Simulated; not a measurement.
Geometry optimisation, DFT r2SCAN-D3(BJ), scalar-relativistic, plane waves, PAW.

The input (input.yaml):

```yaml
accuracy: low
crystal:
  lattice:
    - [6.573138, 0.0, 0.0]
    - [0.0, 6.573138, 0.0]
    - [0.0, 0.0, 6.573138]
  atoms:
    - { symbol: O, position: [0.9841384, 0.5002753, 0.9352903] }
    - { symbol: H, position: [0.869647, 0.590715, 0.9146748] }
    - { symbol: H, position: [0.9598243, 0.4417373, 1.0683118] }
    - { symbol: O, position: [0.3302208, 0.4743883, 0.4607375] }
    - { symbol: H, position: [0.3338173, 0.3960036, 0.5854593] }
    - { symbol: H, position: [0.2910391, 0.3762298, 0.3580617] }
    - { symbol: O, position: [0.3282643, 0.8599063, 1.0133849] }
    - { symbol: H, position: [0.3179733, 0.9238843, 0.8810463] }
    - { symbol: H, position: [0.3015002, 0.717552, 0.9863376] }
    - { symbol: O, position: [0.7067743, 0.5843455, 0.343639] }
    - { symbol: H, position: [0.6338859, 0.4656374, 0.2955944] }
    - { symbol: H, position: [0.7678533, 0.6403956, 0.221818] }
    - { symbol: O, position: [0.814437, 0.1556068, 0.4466318] }
    - { symbol: H, position: [0.9450143, 0.223396, 0.4548038] }
    - { symbol: H, position: [0.8063135, 0.1106568, 0.3065386] }
    - { symbol: O, position: [0.0754521, 0.8171678, 0.6240246] }
    - { symbol: H, position: [0.2119769, 0.7746699, 0.6596268] }
    - { symbol: H, position: [0.0458643, 0.9255702, 0.7193456] }
    - { symbol: O, position: [0.5452984, 0.157696, 0.7206526] }
    - { symbol: H, position: [0.5310371, 0.1503206, 0.5741779] }
    - { symbol: H, position: [0.5430613, 0.3021881, 0.7494558] }
    - { symbol: O, position: [0.4899296, 0.2125829, 0.2000521] }
    - { symbol: H, position: [0.504373, 0.2966741, 0.0799161] }
    - { symbol: H, position: [0.4894991, 0.0749621, 0.1473934] }
    - { symbol: Li, position: [0.5727227, 0.7459936, 0.6893837] }
    - { symbol: O, position: [-0.0312445, 0.84337, 0.1247801] }
    - { symbol: H, position: [0.0549574, 0.7298297, 0.167954] }
basis:
  ecutwfc: 500.0
kpoints:
  mp_grid: { grid: [1, 1, 1] }
hamiltonian:
  xc: r2scan
  dispersion: d3bj
scf:
  occupations: { method: fermi_dirac, width: 0.05 }
  lower_state_search: "off"
relax:
  f_tol: 0.3
  max_steps: 15
  adjacent_minimum: "off"
```

Command:

```bash
$ dft run input.yaml --threads 1 --pin off --max-ram 3072MiB --backend cpu --events-out ev --progress --plain --runs-dir out
```

Where does it end, and by what steps?

It did not converge within its limit. Limits of this set-up: coarse k mesh, low accuracy level. After 14 steps the energy has fallen by 7.822 eV; H18 moved furthest, 1.44 Å. Joined: O7–Li25, O10–Li25, O16–Li25, O19–Li25.

```
step  energy less start (eV)  largest force component (eV/Å)  accepted
   0                  0.0000                           2.070       yes
   1                 -1.6678                           2.469       yes
   2                 -2.9211                           2.643       yes
   3                 -4.1176                           2.937       yes
   4                 -4.8626                           2.072       yes
   5                 -5.4316                           1.525       yes
   6                 -5.8966                           1.662       yes
   7                 -6.2411                           1.259       yes
   8                 -6.5371                           1.040       yes
   9                 -6.8915                           1.006       yes
  10                 -7.1337                           0.789       yes
  11                 -7.3939                           0.747       yes
  12                 -7.6137                           0.536       yes
  13                 -7.7187                           1.081       yes
  14                 -7.8219                           0.791       yes
```

```xyz
27
Lattice="6.5731 0.0000 0.0000 0.0000 6.5731 0.0000 0.0000 0.0000 6.5731" Properties=species:S:1:pos:R:3
O 5.221 2.852 6.449
H 5.524 3.739 6.773
H 5.634 2.233 7.086
O 1.411 2.524 3.239
H 2.049 2.125 3.858
H 1.982 2.584 2.431
O 2.881 5.380 5.661
H 2.037 5.681 5.292
H 2.670 4.541 6.090
O 4.427 4.624 2.786
H 4.298 3.671 2.731
H 5.076 4.848 2.038
O 5.830 1.116 1.999
H 6.640 1.393 2.468
H 5.993 0.203 1.610
O -0.157 5.529 4.910
H 0.073 4.658 4.562
H -0.204 5.430 5.913
O 4.104 1.053 4.113
H 4.681 1.138 3.314
H 4.538 1.594 4.789
O 2.769 2.191 0.841
H 3.665 2.452 0.523
H 2.739 1.234 0.732
Li 4.441 5.676 4.406
O -0.461 5.250 0.910
H 0.375 4.962 1.293
```

Run time: 3.4 min on 1 thread of Arm Neoverse V1, with other jobs on the host, peak memory 0.54 GiB.
